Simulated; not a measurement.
The radium ion Ra11+, 77 electrons, occupied as [Xe] 4f14 5d9 (the NIST ground configuration).

Calculated with a radial shooting solver on a logarithmic mesh with Libxc functionals: Dirac Kohn-Sham, exchange-only PBE, spin-unpolarised, spherical densities, finite nucleus; open shells fill j = l - 1/2 first; Fermi nuclear charge, rms radius 5.7211 fm.

Energy parts (hartree):
| part | energy |
|---|---|
| total | -25001.9031 |
| kinetic | 29924.7042 |
| electron-nucleus | -63469.4827 |
| Hartree | 8973.9277 |
| exchange | -431.0523 |

Orbitals (lengths in bohr, moments of r in powers of bohr; <r^-3> diverges for s and p1/2; r(max) is where P^2 peaks; r(90%) holds 90 % of the orbital's charge):
orbital  occ.  eigenvalue (hartree)    r(max)  r(90%)       <r^4>  <r^-3>  small-component weight
1s1/2       2             -3824.304  0.008784  0.0269   2.478e-07       -                1.15e-01
2s1/2       2             -706.9906   0.05190  0.0953  0.00003436       -                2.68e-02
2p1/2       2             -681.4725   0.03743  0.0829  0.00001987       -                2.70e-02
2p3/2       4             -568.4553   0.04586  0.0957  0.00003508   30090                2.32e-02
3s1/2       2             -179.7363    0.1462   0.232    0.001227       -                9.15e-03
3p1/2       2             -168.0364    0.1356   0.224    0.001048       -                9.10e-03
3p3/2       4             -142.3077    0.1525   0.248    0.001588    7321                8.00e-03
3d3/2       4             -123.2848    0.1177   0.223    0.001018    1296                7.89e-03
3d5/2       6             -117.9473    0.1222   0.229    0.001149    1022                7.60e-03
4s1/2       2             -48.45596    0.3265   0.492     0.02557       -                3.26e-03
4p1/2       2             -43.23693    0.3228   0.497     0.02634       -                3.16e-03
4p3/2       4             -36.67840    0.3560   0.547     0.03868    1882                2.73e-03
4d3/2       4             -28.22630    0.3448   0.560     0.04190   309.0                2.53e-03
4d5/2       6             -27.00636    0.3545   0.576     0.04672   237.6                2.42e-03
4f5/2       6             -15.94095    0.3055   0.599     0.05500   56.58                2.08e-03
4f7/2       8             -15.63674    0.3098   0.607     0.05806   53.25                2.03e-03
5s1/2       2             -14.52460    0.6876    1.03      0.4864       -                1.00e-03
5p1/2       2             -12.55965    0.7107    1.08      0.5928       -                9.18e-04
5p3/2       4             -11.07220    0.7811    1.18      0.8582   427.4                7.85e-04
5d3/2       4              -8.15178    0.8529    1.35       1.426   58.23                6.22e-04
5d5/2       5              -7.92469    0.8757    1.38       1.574   44.62                5.96e-04

The highest occupied level is 5d5/2 at -215.64 eV. For comparison, the ionisation energy in NIST's Atomic Spectra Database is 227 eV (theoretical). In exact Kohn-Sham theory the highest level is minus the ionisation energy, but local and semilocal functionals leave it too shallow, through self-interaction and a potential that decays too fast; potentials with the right tail come closer.

Beside tabulated values, note that spin-unpolarised runs miss the spin-polarisation part of the exchange energy of open shells.

Timing: the run behind this took 0.14 s of wall time on one thread (processor not recorded).
